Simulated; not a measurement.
A set of 12 reactions (group exchange), with CCSD(T)/CBS values in kJ/mol:

| reaction | ΔE |
| --- | --- |
| `BC(C)=S` + `CCC(O)O` → `BC(O)CC` + `CC(O)=S` | -2.6 |
| `CO[Si]F` + `N=C(O)Cl` → `F[Si]Cl` + `COC(=N)O` | -17.2 |
| `C#C[SiH2]CCl` + `C[NH][GeH3]` → `ClC[SiH2][GeH3]` + `C#CNC` | 66.4 |
| `C=C(C)[SiH2][SiH3]` + `[SiH3]N[SiH2]Cl` → `C[SiH2]N[SiH2]Cl` + `C=C[SiH2][SiH3]` | -38.7 |
| `C[SiH2]NCO` + `[BH2][AlH2]` → `OC[BH][AlH2]` + `C[SiH2]N` | -39.8 |
| `[F][Ga]([SiH3])[Cl]` + `FCSS` → `[F][Ga]([SH])[Cl]` + `FCS[SiH3]` | -135.2 |
| `CO[Si@@H](N)[Si@@H](N)OC` + Br₂ → 2 `CO[SiH](N)Br` | -338.9 |
| `[CH3][AlH][c]1ccccc1` + `CC(F)(F)F` → `FC(F)(F)Cc1ccccc1` + `[CH3][AlH2]` | 47.2 |
| `F[SiH2][TeH]` + `COC=S` → `COC(=S)[TeH]` + `F[SiH3]` | 84.4 |
| `[SiH3][SiH2][SnH3]` + `OCF` → `OC(F)[SiH2][SiH3]` + `[SnH4]` | 71.9 |
| `[AlH2]/[N]=C\[SeH]` + `N=CCl` → `N=C(Cl)[SeH]` + `C=[N][AlH2]` | 28.7 |
| `[SiH3][O][GaH][SH]` + `CCN` → `[NH2][GaH][O][SiH3]` + `CCS` | 21.8 |

Calculated with an electronic-structure code (gas phase, PBE0-D4/def2-TZVP geometries, no zero-point term in ΔE). CBS: MP2 limit from def2 TZ/QZ plus the TZ coupled-cluster correction, frozen cores. This one scheme is used for every species. Functionals use def2-TZVPP. B3LYP here is the variant with VWN-RPA as its local correlation; programs differ in this. def2 core potentials past Kr. For Br, Ga, Ge, Se, Sn, Te outer-core shells are correlated without core-valence functions, which leaves a few kJ/mol of doubt a bond. Scalar relativity is left out up to krypton. Each species was taken in one conformer, which may not be the lowest. Close contacts that the SMILES don't draw, and that count in the energies: S···B 2.13 Å in `BC(C)=S`; O···B 1.67 Å in `BC(O)CC`.

(1) Give the mean, mean absolute and largest difference (level minus CCSD(T)/CBS, kJ/mol) for: PBE-D4, ωB97M-V, PBE, r2SCAN, B3LYP, HF/def2-TZVPP, MP2/def2-TZVPP, SCS-MP2/def2-TZVPP, CCSD/def2-TZVPP, CCSD(T)/def2-TZVPP, HF/def2-QZVPP, MP2/def2-QZVPP, HF/CBS(def2), CCSD/CBS(def2). (Best estimate.)

The largest T1 diagnostic in the set is 0.019, for `BC(C)=S` (customary mark 0.02).

CCSD(T)/CBS is a level of theory with its own doubt, and the functionals carry their triple-zeta basis error, so these figures describe this set and don't rank the functionals.

Results:

(1) The calculation gave: 
```tsv
level	mean	mean absolute	largest
PBE-D4	2.3	10.4	39.2
ωB97M-V	-1.5	4.6	-11.8
PBE	2.5	10.2	36.7
r2SCAN	-1.2	4.7	-18.6
B3LYP	2.5	7.5	23.0
HF/def2-TZVPP	0.3	9.6	28.5
MP2/def2-TZVPP	-2.5	5.0	-20.0
SCS-MP2/def2-TZVPP	-0.7	4.8	10.9
CCSD/def2-TZVPP	0.3	3.1	8.4
CCSD(T)/def2-TZVPP	0.2	2.6	-5.4
HF/def2-QZVPP	0.6	9.1	27.9
MP2/def2-QZVPP	-2.6	5.1	-21.9
HF/CBS(def2)	0.7	9.0	27.8
CCSD/CBS(def2)	0.1	1.4	7.1
```

Wall-clock times of runs on species here (2 to 20 atoms): PBE-D4/def2-TZVPP single point (47 runs), 0.6 to 13 s each on 2 to 4 threads, plus one NVIDIA H100 GPU for 3 of the runs; wB97M-V/def2-TZVPP single point (47 runs), 2.5 to 22 s each on 2 to 4 threads, plus one NVIDIA H100 GPU for 3 of the runs; MP2/def2-QZVPP single point (38 runs), 4.3 to 50 s each on 2 to 4 threads, plus one NVIDIA H100 GPU for 4 of the runs; PBE0-D4/def2-TZVP vibrational analysis (36 runs), 4.8 s to 4.9 min each on 2 to 4 threads, plus one NVIDIA H100 GPU for one of the runs. They ran on various AMD EPYC, Arm Neoverse and Intel Xeon processors (where recorded). Some hosts and some GPUs were shared with other jobs. The program was a development build.
